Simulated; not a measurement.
Ds, 110 electrons, occupied as [Rn] 5f14 6d9 7s1 (a chosen configuration; the ground configuration is not known).

Calculated with a radial shooting solver on a logarithmic mesh with Libxc functionals: scalar-relativistic Kohn-Sham, B86b exchange with PBE correlation, spin-unpolarised, spherical densities, finite nucleus; Fermi nuclear charge, rms radius 6.05 fm (estimated from 0.836 A^(1/3) + 0.57 fm).

Energy parts (eV):
part                       energy
total                 -1215716.16
kinetic                1583970.81
electron-nucleus      -3217725.11
Hartree                 436042.68
exchange-correlation    -18004.55

Orbitals (lengths in bohr, moments of r in powers of bohr):
orbital  occ.  eigenvalue (eV)       <r^4>
1s          2        -182931.3   6.989e-08
2s          2        -36900.57   8.615e-06
2p          6        -28089.22  0.00001009
3s          2        -9832.912   0.0003059
3p          6        -7475.370   0.0004420
3d         10        -5985.983   0.0003550
4s          2        -2772.567    0.005733
4p          6        -2009.096    0.009131
4d         10        -1442.025     0.01112
4f         14        -907.4698     0.01026
5s          2        -699.6304     0.08449
5p          6        -447.2930      0.1526
5d         10        -242.9721      0.2671
5f         14         -55.7301      0.7520
6s          2        -118.0459       1.581
6p          6         -52.6963       4.242
6d          9          -5.7224       39.95
7s          1          -7.9843       103.7

The highest occupied level is 6d at -5.722 eV. The density falls to 0.001 e/bohr^3 at r = 4.44 bohr.

Run time: the calculation behind this took 0.27 s of wall time on one thread (processor not recorded).
